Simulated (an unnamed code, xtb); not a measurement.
System: CuF2, charge -1, multiplicity 1. SMILES: [F][Cu-][F]

Atoms: Cu1, F2, F3. Bonds: Cu1-F2, Cu1-F3.

Optimised bond lengths (Å) and angles (degrees) at several levels: GFN1-xTB with xtb; GFN2-xTB with xtb; SVWN5/def2-TZVP with the unnamed code; r2SCAN/def2-TZVP with the unnamed code; PBE0/def2-TZVP with the unnamed code.

```tsv
coordinate	GFN1-xTB	GFN2-xTB	SVWN5/def2-TZVP	r2SCAN/def2-TZVP	PBE0/def2-TZVP
Cu1-F2	1.837	1.763	1.762	1.789	…
F2-Cu1-F3	180.0	180.0	180.0	180.0	…
```

Question: Fill in the missing entries.

Answer: 
- Cu1-F2, PBE0/def2-TZVP: 1.801
- F2-Cu1-F3, PBE0/def2-TZVP: 180.0
